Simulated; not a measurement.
Reactions of `[NH2][Ti]([F])([F])[F]`.

Program: an electronic-structure code. Geometries: PBE0-D4/def2-TZVP. ΔE: electronic, gas phase. CBS: MP2 limit from def2 TZ/QZ plus the TZ coupled-cluster correction, frozen cores. This one scheme is used for every species. DFT in def2-TZVPP. For Br, Se, Ti outer-core shells are correlated without core-valence functions, which leaves a few kJ/mol of doubt a bond. Scalar relativity is left out up to krypton. One conformer a species, not always the lowest.

```json
{"reaction": "`[NH2][Ti]([F])([F])[F]` + H₂O → `[OH][Ti]([F])([F])[F]` + NH₃", "LDA (SPW92) (kJ/mol)": "-57", "r2SCAN-D4 (kJ/mol)": "-60", "ωB97M-V (kJ/mol)": "-57", "PBE-D4 (kJ/mol)": "-56"}
{"reaction": "`[NH2][Ti]([F])([F])[F]` + HCl → `[F][Ti]([F])([F])[Cl]` + NH₃", "LDA (SPW92) (kJ/mol)": "-72", "r2SCAN-D4 (kJ/mol)": "-81", "ωB97M-V (kJ/mol)": "-72", "PBE-D4 (kJ/mol)": "-77"}
{"reaction": "`[NH2][Ti]([F])([F])[F]` + H₂Se → `[F][Ti]([F])([F])[SeH]` + NH₃", "LDA (SPW92) (kJ/mol)": "-24", "r2SCAN-D4 (kJ/mol)": "-29", "ωB97M-V (kJ/mol)": "-19", "PBE-D4 (kJ/mol)": "-30"}
{"reaction": "`[NH2][Ti]([F])([F])[F]` + H–F → `[F][Ti]([F])([F])[F]` + NH₃", "LDA (SPW92) (kJ/mol)": "-95", "r2SCAN-D4 (kJ/mol)": "-105", "ωB97M-V (kJ/mol)": "-99", "PBE-D4 (kJ/mol)": "-100"}
{"reaction": "`[NH2][Ti]([F])([F])[F]` + `CCO` → `CC[O][Ti]([F])([F])[F]` + NH₃", "LDA (SPW92) (kJ/mol)": "-78", "r2SCAN-D4 (kJ/mol)": "-81", "ωB97M-V (kJ/mol)": "-75", "PBE-D4 (kJ/mol)": "-78"}
{"reaction": "`[NH2][Ti]([F])([F])[F]` + HBr → `[F][Ti]([F])([F])[Br]` + NH₃", "LDA (SPW92) (kJ/mol)": "-72", "r2SCAN-D4 (kJ/mol)": "-81", "ωB97M-V (kJ/mol)": "-70", "PBE-D4 (kJ/mol)": "-78"}
{"reaction": "`[NH2][Ti]([F])([F])[F]` + H₂O → `[NH2][Ti]([OH])([F])[F]` + H–F", "LDA (SPW92) (kJ/mol)": "43", "r2SCAN-D4 (kJ/mol)": "50", "ωB97M-V (kJ/mol)": "46", "PBE-D4 (kJ/mol)": "48"}
{"reaction": "`[NH2][Ti]([F])([F])[F]` + NH₃ → `[NH2][Ti]([NH2])([F])[F]` + H–F", "LDA (SPW92) (kJ/mol)": "100", "r2SCAN-D4 (kJ/mol)": "111", "ωB97M-V (kJ/mol)": "105", "PBE-D4 (kJ/mol)": "105"}
```

Problem. Give the CCSD(T)/CBS values in the same order. (Estimate.)

Solution. The program gave: -51, -70, -23, -85, -79, -72, 38, 91 kJ/mol.

Largest T1 diagnostic: 0.024, for `[NH2][Ti]([NH2])([F])[F]`.

Wall-clock times of runs on species here (2 to 12 atoms): PBE-D4/def2-TZVPP single point (16 runs), 0.2 to 2.6 s each on 2 to 4 threads, plus one NVIDIA H100 GPU for one of the runs; r2SCAN-D4/def2-TZVPP single point (16 runs), 0.45 to 6 s each on 2 to 4 threads, plus one NVIDIA H100 GPU for one of the runs; PBE0-D4/def2-TZVP relaxation (16 runs), 0.65 to 69 s each on 2 to 4 threads, plus one NVIDIA H100 GPU for one of the runs; PBE0-D4/def2-TZVP vibrational analysis (16 runs), 0.8 s to 2.6 min each on 2 to 4 threads, plus one NVIDIA H100 GPU for one of the runs. They ran on various AMD EPYC and Arm Neoverse processors (where recorded). Some hosts and some GPUs were shared with other jobs. The program was a development build.
